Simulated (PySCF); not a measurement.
Molecule: `InChI=1S/C2H6GeSi/c1-2-3-4/h1H,3H2,4H3`.

Geometry (Å), atoms numbered from 1 in this order:
```xyz
10

C     2.0460   -1.8817    0.8592
C     1.5480   -0.8716    0.3994
Ge    0.6919    0.6767   -0.3039
Si   -1.6552    0.4366    0.0297
H     2.4937   -2.7723    1.2631
H     1.0445    0.7811   -1.7980
H     1.2489    1.9065    0.4341
H    -2.1204   -0.8314   -0.6075
H    -1.9485    0.3949    1.4936
H    -2.3795    1.5912   -0.5841
```

Geometry PBE0-D3(BJ)/def2-SVP throughout; GIAO in PySCF, gas phase, one conformer, non-relativistic; equivalent atoms averaged; functional PBE0.

**Question.** How do the shifts δ (against TMS, GeMe4 at the same level) depend on the basis set? (ppm; last column core-seconds on shared hosts with different chips, so compare them loosely)

**Answer.** 
```tsv
basis set	functions	C1	C2	Ge3	Si4	H5	H6/H7	H8/H9/H10	core-s
STO-3G	43	85.1	63.2	-175.2	-94.6	2.62	1.99	1.68	5.8
pcSseg-0	68	111.3	84.4	-290.0	-153.6	2.27	4.49	3.38	9.4
6-31G	70	96.6	76.2	-205.5	-78.8	2.53	4.39	3.24	11
6-31G*	90	92.8	71.3	-209.7	-63.7	2.14	4.54	3.79	14
cc-pVDZ	103	97.2	77.4	-245.6	-81.5	2.14	4.35	3.64	17
def2-SVP	108	96.2	76.6	-280.2	-92.2	2.01	4.28	3.67	15
pcSseg-1	129	105.0	82.8	-285.9	-98.1	2.18	4.29	3.71	7.2
aug-cc-pVDZ	163	93.6	77.8	-253.4	-90.9	2.21	4.53	3.81	30
def2-TZVP	183	101.9	83.2	-270.7	-100.4	2.13	4.49	3.95	33
cc-pVTZ	221	102.4	81.9	-265.4	-97.5	2.07	4.36	3.72	47
pcSseg-2	262	106.0	86.3	-277.9	-99.9	2.09	4.31	3.74	55
```

**Question.** Which nucleus moves most, in ppm?

**Answer.** Ge3 (germanium bonded to C, Si, 2 H): from -290.0 ppm with pcSseg-0 to -175.2 ppm with STO-3G. The smallest spread is 0.61 ppm, at H5. Proton shifts span only some 12 ppm, so a few tenths of a ppm matter as much there as several ppm in carbon.

**Question.** Taking the largest basis, pcSseg-2 (262 functions), as the yardstick, rank the others by their worst heavy-atom deviation.

**Answer.** def2-TZVP 7.2 ppm (183 functions), pcSseg-1 8.1 ppm (129 functions), def2-SVP 9.8 ppm (108 functions), cc-pVTZ 12.4 ppm (221 functions), aug-cc-pVDZ 24.5 ppm (163 functions), cc-pVDZ 32.3 ppm (103 functions), pcSseg-0 53.7 ppm (68 functions), 6-31G* 68.2 ppm (90 functions), 6-31G 72.4 ppm (70 functions), STO-3G 102.7 ppm (43 functions).

Relativistic effects, spin–orbit coupling among them, are left out; they matter for Ge and for the light atoms bonded to it.

A small basis that lands close on one nucleus may do so by chance; judge by the trend and by all nuclei.

Hardware used for the timed runs behind this: one thread of Arm Neoverse N1 (where recorded). Some machines were shared with other jobs.
